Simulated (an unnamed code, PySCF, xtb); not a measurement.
Reaction R1 + R2 → P1, each structure at its B3LYP-D3(BJ)/def2-TZVP stationary point, reached from a drawn start (curvature not checked).
R1: H2O (SMILES O), charge 0, multiplicity 1.
P1, B2H6O2 (SMILES BO.BO) (charge 0, multiplicity 1, Z-matrix in Å and degrees):
```
B
O 1 1.3470
H 2 0.9635 1 114.34
H 1 1.1945 2 121.79 3 0.97
H 1 1.1973 4 122.25 2 -178.51
H 5 1.9546 1 115.58 4 -40.59
O 6 0.9661 5 152.44 1 -48.16
B 7 1.3473 6 113.49 5 3.07
H 8 1.1921 7 117.39 6 -179.90
H 8 1.2000 9 121.97 7 179.90
```
R2: B2H4O (SMILES BOB), charge 0, multiplicity 1.

| level | reaction energy (kcal/mol) | minus MP2/CBS(aug-cc-pVTZ, aug-cc-pVQZ) + ΔCCSD(T)/aug-cc-pVTZ |
|---|---|---|
| GFN1-xTB | -2.29 | 7.11 |
| GFN2-xTB | 2.00 | 11.41 |
| HF/aug-cc-pVDZ | -8.84 | 0.56 |
| HF/aug-cc-pVTZ | -6.59 | 2.82 |
| HF/aug-cc-pVQZ | -6.45 | 2.95 |
| SVWN5/def2-TZVPPD | -10.15 | -0.74 |
| PBE/def2-TZVPPD | -7.96 | 1.44 |
| PBE-D3(BJ)/def2-TZVPPD | -8.81 | 0.60 |
| BLYP/def2-TZVPPD | -5.93 | 3.47 |
| revPBE/def2-TZVPPD | -6.40 | 3.00 |
| revPBE-D3(BJ)/def2-TZVPPD | -8.36 | 1.04 |
| revPBE-D4/def2-TZVPPD | -7.99 | 1.41 |
| r2SCAN/def2-TZVPPD | -8.62 | 0.79 |
| r2SCAN-D4/def2-TZVPPD | -8.85 | 0.55 |
| B97M-V/def2-TZVPPD | -9.13 | 0.27 |
| B3LYP/def2-TZVPPD | -6.77 | 2.64 |
| B3LYP-D3(BJ)/def2-TZVPPD | -8.07 | 1.34 |
| PBE0/def2-TZVPPD | -8.25 | 1.15 |
| PBE0-D3(BJ)/def2-TZVPPD | -8.99 | 0.41 |
| PBE0-D4/def2-TZVPPD | -8.82 | 0.58 |
| BHLYP/def2-TZVPPD | -7.44 | 1.96 |
| BHLYP-D3(BJ)/def2-TZVPPD | -8.39 | 1.01 |
| BHLYP-D4/def2-TZVPPD | -8.10 | 1.30 |
| M06-2X/def2-TZVPPD | -9.02 | 0.38 |
| CAM-B3LYP/def2-TZVPPD | -7.79 | 1.62 |
| CAM-B3LYP-D4/def2-TZVPPD | -8.37 | 1.03 |
| wB97X-V/def2-TZVPPD | -9.24 | 0.16 |
| B2PLYP/def2-TZVPPD | -7.92 | 1.49 |
| B2PLYP-D4/def2-TZVPPD | -8.38 | 1.02 |
| MP2/aug-cc-pVDZ | -11.27 | -1.86 |
| MP2/aug-cc-pVTZ | -9.45 | -0.05 |
| MP2/CBS(aug-cc-pVTZ, aug-cc-pVQZ) | -9.14 | 0.26 |
| SCS-MP2/aug-cc-pVDZ | -11.01 | -1.61 |
| SCS-MP2/aug-cc-pVTZ | -9.10 | 0.30 |
| SCS-MP2/aug-cc-pVQZ | -8.84 | 0.56 |
| CCSD/aug-cc-pVDZ | -11.22 | -1.82 |
| CCSD/aug-cc-pVTZ | -9.30 | 0.11 |
| CCSD(T)/aug-cc-pVDZ | -11.58 | -2.17 |
| CCSD(T)/aug-cc-pVTZ | -9.71 | -0.31 |
| MP2/CBS(aug-cc-pVTZ, aug-cc-pVQZ) + ΔCCSD(T)/aug-cc-pVTZ | -9.40 | 0.00 |

 The comparison column counts from a level with limits of its own.

P less R. No zero-point or thermal terms. One arrangement of each flexible species, with no search for the lowest. No counterpoise correction.

Correlated levels freeze the cores. CBS: X⁻³ extrapolation of the correlation energy, Hartree–Fock from the larger set.

Codes used: unnamed code; PySCF for M06-2X and the D3/D4 terms; xtb for the GFN methods. No computed number here is a measurement.
